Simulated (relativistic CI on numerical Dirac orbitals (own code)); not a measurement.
Method of calculation: Dirac-Coulomb-Breit CI, orbitals from a KLI potential per configuration, model QED, unscaled Slater integrals (own radial code, finite nucleus).

Configurations in the expansion (outside the closed core [Kr] 4d10 4f14): 5s²5p⁶5d¹⁰, 5s²5p⁶5d⁹5f, 5s²5p⁶5d⁹6s, 5s²5p⁶5d⁹5g, 5s²5p⁵5d¹⁰5f, 5s²5p⁶5d⁹6p, 5s²5p⁵5d¹⁰5g, 5s5p⁶5d¹⁰5f, 5s²5p⁶5d⁹6d, 5s²5p⁵5d¹⁰6s, 5s²5p⁶5d⁹7s, 5s²5p⁶5d⁹6f, 5s5p⁶5d¹⁰5g, 5s²5p⁵5d¹⁰6p, 5s²5p⁶5d⁹7p, 5s²5p⁶5d⁹6g, 5s²5p⁶5d⁹7d, 5p⁶5d¹⁰5f², 5p⁶5d⁹5f³, 5p⁶5d⁹5f²6s, 5p⁶5d⁹5f²5g, 5p⁵5d¹⁰5f³, 5p⁶5d⁹5f²6p, 5p⁵5d¹⁰5f²5g. Double excitations out of closed p, d and f shells are left out; levels of such configurations are missing from the list, as are those of other unlisted configurations, and high levels can miss mixing partners. These lack a partner that the ground configuration has and come out too high: 5s²5p⁶5d⁹6d, 5s²5p⁵5d¹⁰6s, 5s²5p⁶5d⁹7s, 5s²5p⁶5d⁹6f, 5s²5p⁵5d¹⁰6p.

At this charge energies of transitions that change n are usually good to better than 1 %, and those within a shell (Δn = 0) to a few per cent.

Outline of the computed level scheme of Mt XXXII. Lowest level of each configuration: 5s²5p⁶5d¹⁰ ¹S0 at 0.000 eV; 5s²5p⁶5d⁹5f ³P°0 at 182.923 eV; 5s²5p⁶5d⁹6s ³D3 at 211.906 eV; 5s²5p⁶5d⁹6p ³P°2 at 260.167 eV; 5s²5p⁵5d¹⁰5f ³D1 at 373.211 eV; 5s²5p⁶5d⁹5g ³I7 at 393.006 eV.

Some strong electric-dipole decays among the lowest 45 levels: 5s²5p⁶5d⁹5f ¹P°1 → 5s²5p⁶5d¹⁰ ¹S0 (9.9e+12 s⁻¹); 5s²5p⁶5d⁹6p ³D°1 → 5s²5p⁶5d¹⁰ ¹S0 (2.7e+12 s⁻¹); 5s²5p⁶5d⁹6p ¹P°1 → 5s²5p⁶5d¹⁰ ¹S0 (2.2e+12 s⁻¹); 5s²5p⁶5d⁹5g ³I7 → 5s²5p⁶5d⁹5f ³H°6 (1.3e+12 s⁻¹); 5s²5p⁵5d¹⁰5f ³G4 → 5s²5p⁶5d⁹5f ³H°5 (7.9e+11 s⁻¹); 5s²5p⁵5d¹⁰5f ³G5 → 5s²5p⁶5d⁹5f ³H°6 (6.0e+11 s⁻¹); 5s²5p⁶5d⁹6p ³F°3 → 5s²5p⁶5d⁹6s ³D2 (4.2e+11 s⁻¹); 5s²5p⁶5d⁹6p ³F°4 → 5s²5p⁶5d⁹6s ³D3 (4.2e+11 s⁻¹).

LS names give the leading component of a level, which can be under half, so a name can repeat, a term be missing and a line seem to break the LS rules.

Time and hardware: the calculation behind this took 6.3 s on one thread of Intel Xeon Platinum 8375C (Ice Lake). The host was shared with other jobs.
